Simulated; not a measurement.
Program: an electronic-structure code.

Input file:

```yaml
crystal:
  periodic: [false, false, false]
  atoms:
    - { symbol: B, position_ang: [-0.593779, 1.512976, -0.367954] }
    - { symbol: Si, position_ang: [0.623743, -0.016069, -0.244788] }
    - { symbol: B, position_ang: [-0.014628, -1.752669, 0.369011] }
    - { symbol: O, position_ang: [0.510121, -0.958091, 1.284507] }
    - { symbol: H, position_ang: [-0.569688, 2.238708, -1.309657] }
    - { symbol: H, position_ang: [-1.441553, 1.661779, 0.45148] }
    - { symbol: H, position_ang: [2.04979, 0.100417, -0.625232] }
    - { symbol: H, position_ang: [-0.443779, 1.612976, -0.367954] }
basis:
  gaussian: { orbitals: def2-mTZVP }
hamiltonian:
  xc: b3lyp
  dispersion: d4
neb:
  order_check: false
  images: 5
  f_tol: 0.05
  max_iterations: 8
  optimiser: fire
  climbing: true
  final_atoms:
    - { symbol: B, position_ang: [-0.87166744, 1.88693023, -0.30828029] }
    - { symbol: Si, position_ang: [0.86233622, 0.83329569, -0.18484879] }
    - { symbol: B, position_ang: [0.74301967, -1.86679019, 0.29499734] }
    - { symbol: O, position_ang: [0.11373094, -0.68474924, 0.04591578] }
    - { symbol: H, position_ang: [-1.402066, 2.11015175, -1.35513409] }
    - { symbol: H, position_ang: [-1.35766903, 2.40936967, 0.65011552] }
    - { symbol: H, position_ang: [1.93366675, -1.8984396, 0.40769017] }
    - { symbol: H, position_ang: [0.07084889, -2.8469693, 0.39374336] }
  initial_path: idpp
```

Command:

```bash
$ dft run input.yaml --threads 2 --pin off --max-ram 3072MiB --backend cpu --events-out ev --progress --plain --runs-dir out
```

Task: Is this a sound run?

Result: The last atom was typed 0.18 Å from the first. The program accepted the input, but its numbers aren't properties of this system. The run ended unconverged.

```
WARN: NEB end point (image 0): max|allowed force component| = 1.383e3 eV/Å (the criterion of neb.relax_end_points is 1.000e-2). That is over neb.f_tol: it is no minimum, so the barrier can be far off. Relax it first
NEB end point (image 6): max|allowed force component| = 1.723e-2 eV/Å (the criterion of neb.relax_end_points is 1.000e-2)
NEB iter   1: max|band force component| = 7.975e0 eV/Å  barrier→ = 0.0000 eV  barrier← = 197.5362 eV  Δτ_max = 0.1348 Å  (389 SCF iters)
NEB iter   2: max|band force component| = 5.914e0 eV/Å  barrier→ = 0.0000 eV  barrier← = 197.5362 eV  Δτ_max = 0.1935 Å  (227 SCF iters)
NEB iter   3: max|band force component| = 4.208e0 eV/Å  barrier→ = 0.0000 eV  barrier← = 197.5362 eV  Δτ_max = 0.0730 Å  (211 SCF iters)
NEB iter   4: max|band force component| = 2.826e0 eV/Å  barrier→ = 0.0000 eV  barrier← = 197.5362 eV  Δτ_max = 0.0525 Å  (213 SCF iters)
NEB iter   5: max|band force component| = 2.464e0 eV/Å  barrier→ = 0.0000 eV  barrier← = 197.5362 eV  Δτ_max = 0.0962 Å  (207 SCF iters)
NEB iter   6: max|band force component| = 2.088e0 eV/Å  barrier→ = 0.0000 eV  barrier← = 197.5362 eV  Δτ_max = 0.1223 Å  (207 SCF iters)
NEB iter   7: max|band force component| = 2.123e0 eV/Å  barrier→ = 0.0000 eV  barrier← = 197.5362 eV  Δτ_max = 0.0341 Å  (183 SCF iters)
NEB iter   8: max|band force component| = 2.069e0 eV/Å  barrier→ = 0.0000 eV  barrier← = 197.5362 eV  Δτ_max = 0.0669 Å  (168 SCF iters)
Error: NEB band did not converge after 8 iterations: max|band force component| = 2.07e0 eV/Å (threshold 5.0e-2); raise `neb.max_iterations` in a new run, which can start from the last band evaluated (`neb.initial_path`, with `crystal.atoms` and `neb.final_atoms` set to its first and last images), …
```

Timing: the B3LYP-D4/def2-mTZVP path search behind this (8 atoms in its input) lasted 90 s of wall time on 2 threads of Arm Neoverse V1, with a peak memory of 0.18 GiB. The host was shared, so the time is rough. The program was a development build.
